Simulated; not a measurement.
Al V, 9 electrons, occupied as [He] 2s2 2p5 (the NIST ground configuration).

Method: non-relativistic Kohn-Sham, r2SCAN, spin-polarised, spherical densities, point nucleus; open shells are filled with parallel spins first; meta-GGA in the generalised Kohn-Sham scheme; computed with a radial shooting solver on a logarithmic mesh with Libxc functionals.

Energy parts (hartree):
total: -235.92443
kinetic: 235.62871
electron-nucleus: -540.51074
Hartree: 85.62282
exchange-correlation: -16.66522

Orbitals (lengths in bohr, moments of r in powers of bohr; r(max) is where P^2 peaks):
| orbital | occ. | eigenvalue (hartree) | r(max) |
|---|---|---|---|
| 1s up | 1 | -58.73080 | 0.07873 |
| 1s down | 1 | -58.65899 | 0.07869 |
| 2s up | 1 | -6.64567 | 0.4877 |
| 2s down | 1 | -6.51112 | 0.4899 |
| 2p up | 3 | -5.22155 | 0.4159 |
| 2p down | 2 | -5.06520 | 0.4194 |

The highest occupied level is 2p down at -137.83 eV. The spin density at the nucleus is -0.079 e/bohr^3 (1s -1.095, 2s 1.016), a Fermi contact field of -4.16 T. For comparison, the ionisation energy in NIST's Atomic Spectra Database is 153.83 eV (semi-empirical). In exact Kohn-Sham theory the highest level is minus the ionisation energy, but local and semilocal functionals leave it too shallow, through self-interaction and a potential that decays too fast; potentials with the right tail come closer. The electron density at the nucleus is 1406 e/bohr^3. Virial ratio -V/T = 2.00126. The density falls to 0.001 e/bohr^3 at r = 1.83 bohr. Spin moment in Bohr magnetons: 1.

The calculation behind this took 0.07 s of wall time on one thread (processor not recorded).
